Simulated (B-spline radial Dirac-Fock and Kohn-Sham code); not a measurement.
# Electron momentum distribution of Sg⁹³⁺: Compton profiles

System: the Sg⁹³⁺ ion in the configuration 1s2 2s2 2p6 3s2 3p1 (predicted ground configuration).

The run's input, task.json:

```json
{"items": [{
  "Z": 106,
  "q": 93,
  "cfg": [[1, 0, 2], [2, 0, 2], [2, 1, 6], [3, 0, 2], [3, 1, 1]],
  "A": 269,
  "rrms": 5.9666,
  "do": ["scatter"],
  "s": [0.0, 0.05, 0.1, 0.15, 0.2, 0.25, 0.3, 0.35, 0.4, 0.45, 0.5, 0.6, 0.7, 0.8, 0.9, 1.0, 1.1, 1.2, 1.4, 1.6, 1.8, 2.0, 2.5, 3.0, 3.5, 4.0, 5.0, 6.0],
  "pz": [0, 0.1, 0.2, 0.3, 0.4, 0.5, 0.6, 0.8, 1.0, 1.2, 1.4, 1.6, 1.8, 2.0, 2.5, 3.0, 4.0, 5.0, 7.0, 10.0, 15.0, 20.0, 30.0, 40.0, 60.0, 100.0],
  "hv_scatter": [2000, 20000, 30000, 50000, 100000, 200000, 500000, 1000000]
}]}
```

Command: `python xray_run.py task.json out`

These are calculated numbers from an atomic code on a B-spline grid; the model is the impulse approximation on Dirac-Fock orbitals of the configuration average with a finite nucleus. pz is in atomic units of momentum; subshell profiles are per electron, for a selection of subshells; open shells are spread over both j values by their weights.

| pz | J total | J 2s1/2 | J 2p3/2 | J 3p3/2 |
| --- | --- | --- | --- | --- |
| 0 | 0.2360 | 0.0209 | 0.0127 | 0.0283 |
| 0.8 | 0.2355 | 0.0209 | 0.0127 | 0.0283 |
| 1 | 0.2352 | 0.0209 | 0.0127 | 0.0283 |
| 1.2 | 0.2348 | 0.0209 | 0.0127 | 0.0282 |
| 1.4 | 0.2344 | 0.0208 | 0.0127 | 0.0282 |
| 1.6 | 0.2339 | 0.0208 | 0.0127 | 0.0282 |
| 1.8 | 0.2333 | 0.0208 | 0.0127 | 0.0282 |
| 2 | 0.2326 | 0.0208 | 0.0127 | 0.0282 |
| 2.5 | 0.2308 | 0.0207 | 0.0127 | 0.0282 |
| 3 | 0.2285 | 0.0206 | 0.0127 | 0.0282 |
| 4 | 0.2230 | 0.0203 | 0.0126 | 0.0280 |
| 5 | 0.2163 | 0.0200 | 0.0126 | 0.0278 |
| 7 | 0.2002 | 0.0191 | 0.0126 | 0.0267 |
| 10 | 0.1735 | 0.0174 | 0.0125 | 0.0232 |
| 15 | 0.1348 | 0.0139 | 0.0120 | 0.0142 |
| 20 | 0.1091 | 0.0102 | 0.0111 | 0.00650 |
| 30 | 0.07554 | 0.00451 | 0.00815 | 0.00170 |
| 40 | 0.04924 | 0.00169 | 0.00514 | 0.00156 |
| 60 | 0.02084 | 0.000508 | 0.00164 | 0.000730 |
| 100 | 0.006307 | 0.000410 | 0.000173 | 7.71e-05 |

J(0) = 0.2360. The 3s1/2 subshell gives the largest part, 36 %.

Mean momentum ⟨p⟩ by subshell (a.u.): 1s1/2 152, 2s1/2 54.3, 2p1/2 69.2, 2p3/2 49.7, 3s1/2 28.1, 3p1/2 33.1, 3p3/2 27.4.
